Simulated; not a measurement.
A made-up structure of CH2OSSi, singlet:

O1  (-0.644, -2.092, 0.526)
C2  (-0.447, -0.988, 0.161)
Si3  (0.434, 0.621, -0.007)
S4  (-1.419, 0.152, -0.934)
H5  (-0.570, -1.442, 1.110)
H6  (0.435, 1.587, 1.114)
(Å)

It is relaxed with PBE-D4/def2-SVP and then PBE0-D4/def2-TZVP. Atoms count as bonded within 1.22 times the sum of their covalent radii (H–H: 0.88 Å). The end point is not checked to be a true minimum.

**Question.** Does its bonding change? (A judgement: the text doesn't fix the answer.)

**Answer.** By the calculation: Yes. Formed: none; broken: C2–H5.

Where it ends: The first stage lowers the energy by 5.20 eV in 14 steps. It ends as CH₂OSSi ([OH][C]1[SiH][S]1):
```xyz
6
angstrom
O -0.8753 -1.7814 0.6766
C -0.5450 -0.6609 0.0947
Si 0.7047 0.7202 -0.1385
S -1.4354 0.1195 -1.0546
H -0.1931 -2.0199 1.3186
H 0.1335 1.4595 1.0716
```

Labels in which every atom is bracketed show which atoms are joined, not bond orders.

For scale, one of the runs: PBE0-D4/def2-TZVP relaxation, 148 basis functions, launched by `dft run in.yaml --threads 2 --pin off --events-out ev --progress --plain --max-ram 4352MiB`. Hardware: 2 CPU threads of an AMD EPYC 7R43, shared host. Wall time about 22 s.
